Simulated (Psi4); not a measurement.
C$_{6}$H$_{17}$N$_{2}$Si, charge -1, singlet, geometry from GFN2-xTB (a state made from the parent by changing its charge) (a gas-phase anion, which may not be bound at this level). Base run: SVWN/STO-3G (Psi4).

Psi4 was given this input:
```
memory 2 GB

molecule mol {
-1 1
C     3.772358    1.100086   -0.446673
C     2.945001   -0.034774    0.172303
N     1.557888    0.221549   -0.000284
Si    0.426991   -0.858945    0.511808
N    -1.177848   -0.293179    0.081639
C    -2.251008   -1.183693    0.356866
C    -3.312773   -1.198480   -0.754442
C    -1.479465    1.087279    0.330057
C    -0.811487    1.983452   -0.705246
H     4.842582    0.922556   -0.323769
H     3.510447    2.042072    0.029901
H     3.543184    1.179201   -1.506784
H     3.267932   -0.990538   -0.295811
H     3.236007   -0.125110    1.241850
H     0.349629   -1.206247    1.996300
H     0.389939   -2.262421   -0.048213
H    -1.844946   -2.192325    0.446132
H    -2.754655   -0.949633    1.319990
H    -2.837081   -1.457009   -1.697250
H    -3.775916   -0.219196   -0.862853
H    -4.092148   -1.928815   -0.533309
H    -1.141671    1.397737    1.337014
H    -2.570009    1.244934    0.303578
H    -1.217382    1.774806   -1.693357
H    -0.967024    3.036966   -0.468067
H     0.247215    1.736432   -0.697339
}

set {
  basis sto-3g
  reference rks
}

energy('svwn')
print_variables()
```

Variants of this job, named by their change:

```tsv
change	E (Eh)	core-seconds (rough)	outcome
base	-627.30663	20	converged
functional = tpssh	…	40	converged
functional = pbe0-dh	-629.46338	20	converged
functional = r2scan	-629.89040	30	converged
functional = pbe0	-629.59380	20	converged
functional = wb97m-v	-	-	cut at the time limit
functional = bp86	-630.09001	10	converged
functional = blyp	…	20	converged
functional = hf (with energy('scf'))	…	3	converged
functional = pbe	-629.44887	20	converged
functional = pw6b95	-630.79637	20	converged
functional = dsd-pbep86	-628.66026	10	converged
functional = tpss	-630.22704	40	converged
```

Question: Complete the blanks.

Answer: 
- functional = tpssh, E (Eh): -630.20671
- functional = blyp, E (Eh): -629.79235
- functional = hf (with energy('scf')), E (Eh): -627.24449

Total energies compare only within one method and basis.

A gas-phase anion may not be bound at this level; its values then depend on the basis.
